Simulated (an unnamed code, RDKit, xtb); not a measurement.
Molecule: CH2S (charge 0, singlet). SMILES: S=C

Atoms: C1, S2, H3, H4. Bonds: C1-S2, C1-H3, C1-H4.

Optimised bond lengths (Å) and angles (degrees) at several levels: MMFF94 with RDKit; GFN2-xTB with xtb; SVWN5/def2-TZVP with the unnamed code; PBE/def2-TZVP with the unnamed code; r2SCAN/def2-TZVP with the unnamed code.

| coordinate | MMFF94 | GFN2-xTB | SVWN5/def2-TZVP | PBE/def2-TZVP | r2SCAN/def2-TZVP |
|---|---|---|---|---|---|
| C1-S2 | 1.670 | 1.605 | … | 1.614 | 1.605 |
| C1-H3 | 1.102 | 1.082 | 1.102 | 1.099 | 1.091 |
| S2-C1-H3 | 122.4 | 121.6 | 122.2 | 122.2 | 122.3 |
| H3-C1-H4 | 115.1 | 116.8 | 115.7 | 115.5 | 115.5 |

**Question.** One entry is withheld; supply it.

**Answer.** 
- C1-S2, SVWN5/def2-TZVP: 1.600
